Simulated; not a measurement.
Bh2.75+, configuration [Rn] 5f14 7s(up 0.5, down 0.5) 6d(up 2, down 1.25) (fractional occupations, a model configuration).

Method: scalar-relativistic Kohn-Sham, BLYP, spin-polarised, spherical densities, finite nucleus; Fermi nuclear charge, rms radius 5.97 fm (estimated from 0.836 A^(1/3) + 0.57 fm); computed with a radial shooting solver on a logarithmic mesh with Libxc functionals.

Energy parts (eV):
| part | energy |
|---|---|
| total | -1128718.57 |
| kinetic | 1439604.64 |
| electron-nucleus | -2956590.97 |
| Hartree | 405295.93 |
| exchange-correlation | -17028.16 |

Orbitals (lengths in bohr, moments of r in powers of bohr; <r^-3> diverges for s and p1/2; r(90%) holds 90 % of the orbital's charge):
[
 {"orbital": "1s down", "occ.": "1", "eigenvalue (eV)": "-169904.2", "<1/r>": "166.8", "<r^-3>": "-", "r(90%)": "0.0202", "<r^2>": "0.0001649"},
 {"orbital": "1s up", "occ.": "1", "eigenvalue (eV)": "-169904.2", "<1/r>": "166.8", "<r^-3>": "-", "r(90%)": "0.0202", "<r^2>": "0.0001649"},
 {"orbital": "2s up", "occ.": "1", "eigenvalue (eV)": "-33847.49", "<1/r>": "39.42", "<r^-3>": "-", "r(90%)": "0.0707", "<r^2>": "0.002412"},
 {"orbital": "2s down", "occ.": "1", "eigenvalue (eV)": "-33847.47", "<1/r>": "39.42", "<r^-3>": "-", "r(90%)": "0.0707", "<r^2>": "0.002412"},
 {"orbital": "2p up", "occ.": "3", "eigenvalue (eV)": "-26241.49", "<1/r>": "29.47", "<r^-3>": "93260", "r(90%)": "0.0725", "<r^2>": "0.002397"},
 {"orbital": "2p down", "occ.": "3", "eigenvalue (eV)": "-26241.47", "<1/r>": "29.47", "<r^-3>": "93260", "r(90%)": "0.0725", "<r^2>": "0.002397"},
 {"orbital": "3s up", "occ.": "1", "eigenvalue (eV)": "-8968.219", "<1/r>": "14.21", "<r^-3>": "-", "r(90%)": "0.172", "<r^2>": "0.01559"},
 {"orbital": "3s down", "occ.": "1", "eigenvalue (eV)": "-8968.213", "<1/r>": "14.21", "<r^-3>": "-", "r(90%)": "0.172", "<r^2>": "0.01559"},
 {"orbital": "3p up", "occ.": "3", "eigenvalue (eV)": "-6923.594", "<1/r>": "11.50", "<r^-3>": "24060", "r(90%)": "0.187", "<r^2>": "0.01808"},
 {"orbital": "3p down", "occ.": "3", "eigenvalue (eV)": "-6923.587", "<1/r>": "11.50", "<r^-3>": "24060", "r(90%)": "0.187", "<r^2>": "0.01808"},
 {"orbital": "3d up", "occ.": "5", "eigenvalue (eV)": "-5556.700", "<1/r>": "10.43", "<r^-3>": "2257", "r(90%)": "0.177", "<r^2>": "0.01533"},
 {"orbital": "3d down", "occ.": "5", "eigenvalue (eV)": "-5556.686", "<1/r>": "10.43", "<r^-3>": "2257", "r(90%)": "0.177", "<r^2>": "0.01533"},
 {"orbital": "4s up", "occ.": "1", "eigenvalue (eV)": "-2508.054", "<1/r>": "6.229", "<r^-3>": "-", "r(90%)": "0.356", "<r^2>": "0.06996"},
 {"orbital": "4s down", "occ.": "1", "eigenvalue (eV)": "-2508.037", "<1/r>": "6.229", "<r^-3>": "-", "r(90%)": "0.356", "<r^2>": "0.06996"},
 {"orbital": "4p up", "occ.": "3", "eigenvalue (eV)": "-1844.977", "<1/r>": "5.191", "<r^-3>": "6833", "r(90%)": "0.397", "<r^2>": "0.08631"},
 {"orbital": "4p down", "occ.": "3", "eigenvalue (eV)": "-1844.962", "<1/r>": "5.191", "<r^-3>": "6833", "r(90%)": "0.397", "<r^2>": "0.08631"},
 {"orbital": "4d up", "occ.": "5", "eigenvalue (eV)": "-1324.229", "<1/r>": "4.661", "<r^-3>": "600.5", "r(90%)": "0.419", "<r^2>": "0.09307"},
 {"orbital": "4d down", "occ.": "5", "eigenvalue (eV)": "-1324.210", "<1/r>": "4.661", "<r^-3>": "600.5", "r(90%)": "0.419", "<r^2>": "0.09307"},
 {"orbital": "4f up", "occ.": "7", "eigenvalue (eV)": "-822.1952", "<1/r>": "4.313", "<r^-3>": "140.4", "r(90%)": "0.415", "<r^2>": "0.08547"},
 {"orbital": "4f down", "occ.": "7", "eigenvalue (eV)": "-822.1779", "<1/r>": "4.313", "<r^-3>": "140.4", "r(90%)": "0.415", "<r^2>": "0.08547"},
 {"orbital": "5s up", "occ.": "1", "eigenvalue (eV)": "-635.6797", "<1/r>": "2.928", "<r^-3>": "-", "r(90%)": "0.698", "<r^2>": "0.2756"},
 {"orbital": "5s down", "occ.": "1", "eigenvalue (eV)": "-635.6377", "<1/r>": "2.928", "<r^-3>": "-", "r(90%)": "0.698", "<r^2>": "0.2756"},
 {"orbital": "5p up", "occ.": "3", "eigenvalue (eV)": "-418.1992", "<1/r>": "2.434", "<r^-3>": "1875", "r(90%)": "0.807", "<r^2>": "0.3640"},
 {"orbital": "5p down", "occ.": "3", "eigenvalue (eV)": "-418.1627", "<1/r>": "2.434", "<r^-3>": "1875", "r(90%)": "0.807", "<r^2>": "0.3640"},
 {"orbital": "5d up", "occ.": "5", "eigenvalue (eV)": "-233.2627", "<1/r>": "2.064", "<r^-3>": "142.2", "r(90%)": "0.938", "<r^2>": "0.4774"},
 {"orbital": "5d down", "occ.": "5", "eigenvalue (eV)": "-233.2268", "<1/r>": "2.064", "<r^-3>": "142.2", "r(90%)": "0.938", "<r^2>": "0.4773"},
 {"orbital": "6s up", "occ.": "1", "eigenvalue (eV)": "-125.2211", "<1/r>": "1.283", "<r^-3>": "-", "r(90%)": "1.48", "<r^2>": "1.231"},
 {"orbital": "6s down", "occ.": "1", "eigenvalue (eV)": "-125.0300", "<1/r>": "1.285", "<r^-3>": "-", "r(90%)": "1.48", "<r^2>": "1.228"},
 {"orbital": "6p up", "occ.": "3", "eigenvalue (eV)": "-71.1406", "<1/r>": "0.9880", "<r^-3>": "328.1", "r(90%)": "1.89", "<r^2>": "1.945"},
 {"orbital": "6p down", "occ.": "3", "eigenvalue (eV)": "-70.7815", "<1/r>": "0.9899", "<r^-3>": "329.8", "r(90%)": "1.88", "<r^2>": "1.940"},
 {"orbital": "5f up", "occ.": "7", "eigenvalue (eV)": "-63.8576", "<1/r>": "1.577", "<r^-3>": "21.58", "r(90%)": "1.27", "<r^2>": "0.8091"},
 {"orbital": "5f down", "occ.": "7", "eigenvalue (eV)": "-63.7638", "<1/r>": "1.579", "<r^-3>": "21.62", "r(90%)": "1.27", "<r^2>": "0.8066"},
 {"orbital": "7s up", "occ.": "0.5", "eigenvalue (eV)": "-29.9257", "<1/r>": "0.5108", "<r^-3>": "-", "r(90%)": "3.52", "<r^2>": "6.840"},
 {"orbital": "6d up", "occ.": "2", "eigenvalue (eV)": "-29.6530", "<1/r>": "0.6678", "<r^-3>": "13.80", "r(90%)": "2.82", "<r^2>": "4.112"},
 {"orbital": "7s down", "occ.": "0.5", "eigenvalue (eV)": "-29.5509", "<1/r>": "0.5079", "<r^-3>": "-", "r(90%)": "3.54", "<r^2>": "6.908"},
 {"orbital": "6d down", "occ.": "1.25", "eigenvalue (eV)": "-29.1890", "<1/r>": "0.6670", "<r^-3>": "13.80", "r(90%)": "2.83", "<r^2>": "4.137"}
]

The highest occupied level is 6d down at -29.189 eV. The electron density at the nucleus is 2.568e+07 e/bohr^3 (large components only). Spin moment in Bohr magnetons: 0.75. Summed over all electrons, <r^2> = 56.30 bohr^2, which gives a Langevin (diamagnetic) susceptibility term of -44.6 x 10^-6 cm^3/mol. The density falls to 0.001 e/bohr^3 at r = 3.87 bohr.

Time and hardware: the calculation behind this took 0.39 s of wall time on one thread (processor not recorded).
